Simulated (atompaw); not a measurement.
**Logarithmic derivatives: Fe (Z = 26), PAW (atompaw)**

```json
{
 "Element": "Fe",
 "Generator": "atompaw 4.2.0.5",
 "Type": "PAW",
 "Functional": "PBEsol",
 "Relativity": "non-relativistic",
 "Frozen core": "[Ne] 3s2",
 "Valence charge": "14",
 "Reference configuration": "3p6 3d6 4s2 4p0",
 "Partial waves": "4s (bound): rc 2.40 bohr; 4s channel at 1.2 Ry: rc 2.40 bohr; 3p (bound): rc 1.10 bohr; 4p (bound, empty): rc 2.40 bohr; 3d (bound): rc 1.30 bohr; 3d channel at 0.4 Ry: rc 1.30 bohr",
 "Local potential": "ultrasoft scheme with l = 3 at 0 Ry, radius 1.90 bohr",
 "Core correction": "smooth core density matched at 2.30 bohr",
 "Augmentation charge": "sinc compensation charge, radius 2.10 bohr; PAW radius 2.40 bohr; waves and projectors: custom rrkj vanderbiltortho"
}
```

The phase is arctan(r·u′/u) with u = r·R(r), unwrapped; energies in Ry, scanned from -6 to 5 Ry. A pole is an energy at which the radial function vanishes at the test radius. The pseudo phase is shifted by a multiple of π to meet the all-electron one at the reference energy, and phase errors are pseudo minus all-electron; the curves can meet again beyond the range given. Levels narrower than the energy grid can be missing from the lists of poles.

**Question.** For each channel, where are the poles, and over which energies does the pseudopotential scatter like the atom?

**Answer.**

```csv
channel,radius (bohr),reference energy (Ry),"poles, all-electron","poles, pseudo",unbroken range about the reference energy with phases within 0.05 rad,phase error 1 Ry above the reference energy (rad)
s,2.42,-0.38,2.15,"2.15, 3.67",below 3.4,-0.000
p,2.42,-0.10,"-4.34, 3.19","-4.34, 2.81",below 3.3,-0.022
d,2.42,-0.57,"-0.40, 4.95",-0.40,the whole range,+0.000
```

Phases in the d channel:

| E (Ry) | all-electron | pseudo |
| --- | --- | --- |
| -6.00 | 1.404 | 1.404 |
| -5.76 | 1.401 | 1.401 |
| -5.52 | 1.397 | 1.397 |
| -5.28 | 1.393 | 1.394 |
| -5.04 | 1.389 | 1.389 |
| -4.80 | 1.385 | 1.385 |
| -4.56 | 1.380 | 1.380 |
| -4.32 | 1.375 | 1.375 |
| -4.08 | 1.370 | 1.370 |
| -3.84 | 1.364 | 1.364 |
| -3.60 | 1.357 | 1.357 |
| -3.36 | 1.349 | 1.350 |
| -3.12 | 1.341 | 1.341 |
| -2.88 | 1.332 | 1.332 |
| -2.64 | 1.321 | 1.321 |
| -2.40 | 1.308 | 1.308 |
| -2.16 | 1.293 | 1.293 |
| -1.92 | 1.274 | 1.274 |
| -1.68 | 1.249 | 1.249 |
| -1.44 | 1.213 | 1.214 |
| -1.20 | 1.155 | 1.155 |
| -0.96 | 1.023 | 1.024 |
| -0.72 | 0.348 | 0.348 |
| -0.48 | -1.439 | -1.439 |
| -0.24 | -1.706 | -1.706 |
| 0.00 | -1.805 | -1.805 |
| 0.24 | -1.873 | -1.873 |
| 0.48 | -1.937 | -1.937 |
| 0.72 | -2.008 | -2.008 |
| 0.96 | -2.099 | -2.099 |
| 1.20 | -2.225 | -2.224 |
| 1.44 | -2.416 | -2.413 |
| 1.68 | -2.718 | -2.711 |
| 1.92 | -3.158 | -3.144 |
| 2.16 | -3.629 | -3.611 |
| 2.40 | -3.977 | -3.960 |
| 2.64 | -4.197 | -4.181 |
| 2.88 | -4.337 | -4.323 |
| 3.12 | -4.432 | -4.419 |
| 3.36 | -4.500 | -4.488 |
| 3.60 | -4.551 | -4.539 |
| 3.84 | -4.592 | -4.580 |
| 4.08 | -4.625 | -4.612 |
| 4.32 | -4.653 | -4.640 |
| 4.56 | -4.678 | -4.663 |
| 4.80 | -4.700 | -4.684 |

The atompaw run behind this took 0.64 s of wall time on one thread (processor not recorded).
